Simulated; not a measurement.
Cl2GeH2 (`[Cl][GeH2][Cl]`). The species carries charge 0 and has multiplicity 1.

```xyz
5

Cl    0.762   -0.848    1.693
Ge    0.010    0.174   -0.030
Cl   -0.881   -1.273   -1.330
H    -1.083    1.139    0.429
H     1.192    0.808   -0.762
```

**Question.** What are the harmonic wavenumbers in cm⁻¹ at PBE0-D4/def2-TZVP (finite differences of forces, unscaled)? (Best estimate.)

**Answer.** The program gave: 149, 429, 441, 518, 644, 778, 852, 2192, 2207.

**Question.** Is this a minimum?

**Answer.** Yes, all 9 modes are real.

**Question.** Give the ideal-gas thermochemistry at 298.15 K and 1 bar (rigid rotor, harmonic oscillator; point group C2v, symmetry number 2).

**Answer.** Zero-point energy 49.1 kJ/mol; H(298) − E = 63.5 kJ/mol; entropy 300.8 J/(mol·K), of which translation 171.0, rotation 105.7, vibration 24.1; G(298) − E = -26.2 kJ/mol.

Wall times of runs on this molecule (5 atoms): PBE0-D4/def2-TZVP relaxation, 11 s; PBE0-D4/def2-TZVP vibrational analysis, 29 s. They ran on 2 threads (processor not recorded). The program was a development build.
